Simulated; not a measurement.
`CS[SiH2][SiH2]N` → `CS[SiH3]` + `N[SiH]`  (silylene formation by 1,1-elimination)

Calculated with an electronic-structure code (gas phase, PBE0-D4/def2-TZVP geometries, no zero-point term in ΔE). CCSD(T)/CBS adds triple-zeta CCSD(T) − MP2 to the extrapolated MP2 energy (def2 sets, frozen cores). This one scheme is used for every species. Functionals use def2-TZVPP. Each species was taken in one conformer, which may not be the lowest.

`CS[SiH2][SiH2]N`:

Z-matrix (Å, degrees):
```
C
S 1 1.816
H 1 1.090 2 111.0
H 1 1.090 2 106.8 3 118.5
H 1 1.090 2 111.4 3 -122.7
Si 2 2.142 1 99.5 3 61.8
Si 6 2.345 2 107.7 1 61.3
H 6 1.486 2 104.7 1 -179.1
H 6 1.491 2 110.6 1 -61.7
N 7 1.715 6 103.9 2 38.8
H 7 1.498 6 109.5 2 -84.5
H 7 1.490 6 112.1 2 158.5
H 10 1.008 7 119.1 6 -25.1
H 10 1.006 7 123.4 6 -178.7
```

`CS[SiH3]`:

Cartesian coordinates in Å:
```
C 0.245 -1.438 0.441
S 1.248 -0.174 -0.394
Si -0.176 1.401 -0.454
H -0.055 -1.107 1.436
H 0.873 -2.323 0.539
H -0.636 -1.692 -0.148
H 0.493 2.545 -1.120
H -0.606 1.787 0.918
H -1.387 1.000 -1.219
```

`N[SiH]`:

Cartesian coordinates in Å:
```
N 0.131 -0.436 0.332
Si 0.664 0.812 -0.704
H -0.824 -0.637 0.582
H 0.779 -1.071 0.773
H -0.750 1.333 -0.982
```

| level | ΔE (kcal/mol) |
| --- | --- |
| PBE-D4 | 38.5 |
| r2SCAN | 39.6 |
| HF/def2-QZVPP | 30.9 |
| HF/CBS(def2) | 30.9 |

(1) What does CCSD(T)/CBS give? (Estimate.)

Largest T1 diagnostic among the species: 0.015.

Results:

(1) The calculation gave: +37.1 kcal/mol. The listed levels differ from it by 1.4, 2.5, -6.2, -6.2 kcal/mol.

From PBE to PBE0 (25 % exact exchange), in def2-TZVPP and without D4, ΔE moves by +2.8 kcal/mol. In def2-TZVPP, CCSD(T) changes the Hartree–Fock value by +4.1 kcal/mol (the triples alone add +0.8 kcal/mol) and MP2 changes it by +7.1 kcal/mol.

CCSD(T)/CBS has its own doubt, a few kJ/mol and more with outer-core shells, so smaller differences from it don't rank the levels.

Wall times of runs on species here (5 to 14 atoms): PBE-D4/def2-TZVPP single point (3 runs), 1 to 3.4 s each on 2 to 4 threads, plus one NVIDIA H100 GPU for one of the runs; MP2/def2-QZVPP single point (2 runs), 6.5 s each on 2 to 4 threads, plus one NVIDIA H100 GPU for one of the runs; CCSD(T)/def2-TZVPP single point (3 runs), 4.5 to 16 s each on 2 to 4 threads, plus one NVIDIA H100 GPU for one of the runs; PBE0-D4/def2-TZVP vibrational analysis (2 runs), 22 to 39 s each on 2 to 4 threads. They ran on AMD EPYC 7R13 or Arm Neoverse V2. The hosts and some GPUs were shared with other jobs. The program was a development build.
